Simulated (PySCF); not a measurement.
A survey of ³³S NMR shifts

- shieldings: GIAO PBE0/pcSseg-1
- coordinates at the GFN2-xTB level
- run in PySCF 2.14.0 with density-fitted response routines
- no relativistic terms, no solvent model, averaged over atoms made equivalent by symmetry, fast rotation or ring inversion, a single conformation

Shieldings were converted by a linear fit to measured shifts: ³³S (scatter 33.3 ppm rms vs sulfate, solution or neat liquid). Occasional misses reach two or three times the rms, and more in compound classes unlike the fitted ones.

Q: Give the ³³S shifts of `CC[SiH2][Si@H](F)S[SiH2]C`.

A: 
```csv
compound,environment,δ (ppm)
CC[SiH2][Si@H](F)S[SiH2]C,sulfur bonded to 2 Si,-518
```

Q: Match the shifts -126, -274, -444, -524 ppm to `CS[SiH2][C@](F)([SiH3])C[SiH3]`, `Nc1nc(C(F)(F)F)cs1`, `CS[C@](F)([SiH3])[SiH2]C[SiH3]`, `FCCC([SiH3])([SiH3])S[SiH3]`.

A: -126: Nc1nc(C(F)(F)F)cs1 (aromatic ring sulfur); -274: CS[C@](F)([SiH3])[SiH2]C[SiH3] (sulfide sulfur); -444: FCCC([SiH3])([SiH3])S[SiH3] (sulfur bonded to C, Si); -524: CS[SiH2][C@](F)([SiH3])C[SiH3] (sulfur bonded to C, Si).

Cost: 5 timed runs behind this (PBE0/pcSseg-1 NMR shielding; inputs of 13 to 21 atoms) needed 43 to 94 s of wall time each (median 89 s), on one thread of various Arm Neoverse and Intel Xeon processors (where recorded). Some hosts were shared with other jobs, which can slow a run.
